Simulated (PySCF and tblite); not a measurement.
Values are calculated unless marked as measured or tabulated.
System: 2-ethylbutanoic acid, C6H12O2, numbered as in [CH3:1][CH2:2][CH:3]([CH2:4][CH3:5])[C:6](=[O:7])[OH:8].

For the shift of H on O8 from O8 to O7: electronic barrier 32.02 kcal/mol, zero-point change -3.14 kcal/mol, thermal and entropy terms at 400 K a further 0.00 kcal/mol (symmetry numbers apart). The minimum is Cs, the saddle Cs. Geometries: PBE0-D3(BJ)/def2-SVP; energies: PBE0/pcSseg-1 + D3(BJ); zero-point and thermal terms from GFN2-xTB harmonic modes (soft modes blended into free rotors). Rates follow Eyring's equation with the number of equivalent paths and no tunnelling. Programs: tblite and PySCF.

How many equivalent paths lead out of the minimum?

1: the symmetry number of the minimum is 1, that of the saddle displaced along its mode 1.

Work out the rate at 400 K.

ΔG‡ = 28.88 kcal/mol; k_B T/h = 8.3×10¹² s⁻¹; exp(−ΔG‡/RT) = 1.7×10⁻¹⁶; times 1 gives k = 0.0014 s⁻¹.

Tunnelling of the moving H, left out here, will speed the real process. In real samples such hydrogens mostly exchange between molecules or through solvent, far faster than by this path.

The run behind this (20 atoms in its input) took 9.2 min of wall time on one thread of Intel Xeon Platinum 8375C, with a peak memory of 0.9 GiB. The host was shared with other jobs.
